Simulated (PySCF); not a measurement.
Screening by computed properties: pick the candidate that meets the target.

Species are written as SMILES; each is one conformer at its optimised geometry, gas phase, non-relativistic unless stated; the electronic structure was computed with PySCF and density fitting.

The conformers computed, where there is a choice (atom-mapped SMILES and torsion angles):
- `[CH2:1]=[N:2][c:3]1[cH:4][cH:5][s:6][cH:7]1`: C1–N2–C3–C4 144°
- `[SiH3:1][CH2:2][GeH2:3][NH:4][SiH3:5]`: Si1–C2–Ge3–N4 -34°, C2–Ge3–N4–Si5 -66°
- `[F:1][CH2:2][CH2:3][CH2:4][Se:5][SiH3:6]`: F1–C2–C3–C4 -60°, C2–C3–C4–Se5 -178°, C3–C4–Se5–Si6 -71°
- `[CH3:1][NH:2][GeH2:3][SiH2:4][SiH3:5]`: C1–N2–Ge3–Si4 67°, N2–Ge3–Si4–Si5 34°
- `[CH:1]#[C:2][C:3](=[O:4])[c:5]1[cH:6][cH:7][cH:8][cH:9][cH:10]1`: C2–C3–C5–C6 178°
- `[CH3:1][CH:2]([CH3:3])[CH2:4][Br:5]`: C1–C2–C4–Br5 63°
- `[CH2:1]=[CH:2][c:3]1[cH:4][n:5][cH:6][s:7]1`: C1–C2–C3–C4 180°

The conformers of `C[C@@]1(F)CC[SiH2][C@H](C#N)C1` and `ClC[C@H]1C=CC[SiH2]1` aren't listed.

Question: Wanted: lowest triplet excitation (Tamm–Dancoff) between 5 eV and 6 eV (TDA CAM-B3LYP/def2-SVPD) and HOMO–LUMO gap below 9 eV (CAM-B3LYP/def2-SVPD), at PBE0-D3(BJ)/def2-SVP geometries. Which candidate meets both?
A. `C[NH][GeH2][SiH2][SiH3]`
B. `ClC[C@H]1C=CC[SiH2]1`
C. `[SiH3][CH2][GeH2][NH][SiH3]`
D. `FCCC[Se][SiH3]`
E. `C[C@@]1(F)CC[SiH2][C@H](C#N)C1`
F. `C=Nc1ccsc1`

Answer: A. Computed values:
| species | lowest triplet excitation (Tamm–Dancoff) | HOMO–LUMO gap |
| --- | --- | --- |
| C=Nc1ccsc1 | 3.24 eV | 7.68 eV |
| ClC[C@H]1C=CC[SiH2]1 | 4.26 eV | 9.51 eV |
| FCCC[Se][SiH3] | 4.57 eV | 8.49 eV |
| C[NH][GeH2][SiH2][SiH3] | 5.13 eV | 8.66 eV |
| [SiH3][CH2][GeH2][NH][SiH3] | 5.67 eV | 9.36 eV |
| C[C@@]1(F)CC[SiH2][C@H](C#N)C1 | 6.20 eV | 10.53 eV |

Question: Wanted: vertical ionisation energy between 9 eV and 9.2 eV (ΔSCF CAM-B3LYP/def2-SVPD) and lowest singlet excitation below 7 eV (TDDFT CAM-B3LYP/def2-SVPD), at PBE0-D3(BJ)/def2-SVP geometries. Which candidate meets both?
A. `CC(CBr)C`
B. `C#CC(=O)c1ccccc1`
C. `FCCC[Se][SiH3]`
D. `ClC[C@H]1C=CC[SiH2]1`
E. `[SiH3][CH2][GeH2][NH][SiH3]`
F. `C[C@@]1(F)CC[SiH2][C@H](C#N)C1`
G. `C=Nc1ccsc1`

Answer: E. Computed values:
```
                       species  vertical ionisation energy  lowest singlet excitation
                    C=Nc1ccsc1                     8.55 eV                    4.33 eV
                FCCC[Se][SiH3]                     8.73 eV                    4.97 eV
   [SiH3][CH2][GeH2][NH][SiH3]                     9.17 eV                    6.04 eV
          ClC[C@H]1C=CC[SiH2]1                     9.29 eV                    6.71 eV
              C#CC(=O)c1ccccc1                     9.58 eV                    3.80 eV
                      CC(CBr)C                    10.28 eV                    6.20 eV
C[C@@]1(F)CC[SiH2][C@H](C#N)C1                    10.47 eV                    7.25 eV
```

Question: Wanted: HOMO energy between -8.8 eV and -7.9 eV (CAM-B3LYP/def2-SVPD) and smallest rotational constant below 1.1 GHz (PBE0-D3(BJ)/def2-SVP), at PBE0-D3(BJ)/def2-SVP geometries. Which candidate meets both?
A. `C#CC(=O)C1=CC=CC=C1`
B. `n1cc(C=C)sc1`
C. `[CH2]([GeH2][NH][SiH3])[SiH3]`
D. `C=Nc1ccsc1`

Answer: C. Computed values:
```csv
species,HOMO energy,smallest rotational constant
C#CC(=O)C1=CC=CC=C1,-8.94 eV,0.728 GHz
[CH2]([GeH2][NH][SiH3])[SiH3],-8.57 eV,0.929 GHz
n1cc(C=C)sc1,-7.96 eV,1.373 GHz
C=Nc1ccsc1,-7.84 eV,1.292 GHz
```

Wall time of the runs: PBE0-D3(BJ)/def2-SVP geometry optimisation (4 runs, 12 to 16 atoms), 32 s to 3.7 min each; TDDFT CAM-B3LYP/def2-SVPD (9 runs, 12 to 22 atoms), 33 s to 17 min each. They ran on one thread of various Arm Neoverse and Intel Xeon processors (where recorded). This isn't a like-for-like benchmark. Some hosts were shared with other jobs, which can slow a run.
